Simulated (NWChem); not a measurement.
System: C$_{2}$H$_{4}$AlF$_{2}$N; SMILES of its parts N#CC.[F][AlH][F]

```xyz
10

Al     0.0001     1.2908     0.4254
H      0.0001     1.4508     1.9995
F      1.4103     1.6337    -0.3987
F     -1.4098     1.6347    -0.3989
C      0.0001    -3.3318    -0.1708
C     -0.0003    -1.8895     0.0211
N     -0.0006    -0.7465     0.1724
H     -0.9389    -3.6420    -0.6395
H      0.1033    -3.8343     0.7959
H      0.8362    -3.6178    -0.8164
```
Atoms are numbered in this order, from 1.

Computed with NWChem. Geometry: optimised at B3LYP/6-31G* (spherical d). Ions are spin-unrestricted doublets at the neutral geometry. Hybrids' shares of exact exchange are those that their runs print; pure functionals count as 0. The functionals differ in more than this share.

| row | share of exact exchange | ΔSCF ionisation energy minus −ε(HOMO) (eV) |
|---|---|---|
| PBE/def2-SVP | 0.00 | 3.65 |
| B3LYP/def2-SVP | 0.20 | 2.90 |
| PBE0/def2-SVP | 0.25 | 2.66 |
| Hartree-Fock/def2-SVP | 1.00 | withheld |

Fit a straight line of the last column on the one before it, predict the withheld value, and compare with the run.


1. Means of the 3 shown rows: x = 0.150, y = 3.070. Slope Σ(x − x̄)(y − ȳ)/Σ(x − x̄)² = -0.1365/0.03500 = -3.900; intercept 3.655.
2. The shown rows scatter about the line by 0.019 (root mean square); the largest residual is +0.03, at B3LYP/def2-SVP.
3. At x = 1.00 (Hartree-Fock/def2-SVP; beyond the shown range) the line gives -0.25.
4. The run gives -1.30, -1.05 from the line. The line crosses zero at a share of 0.94.
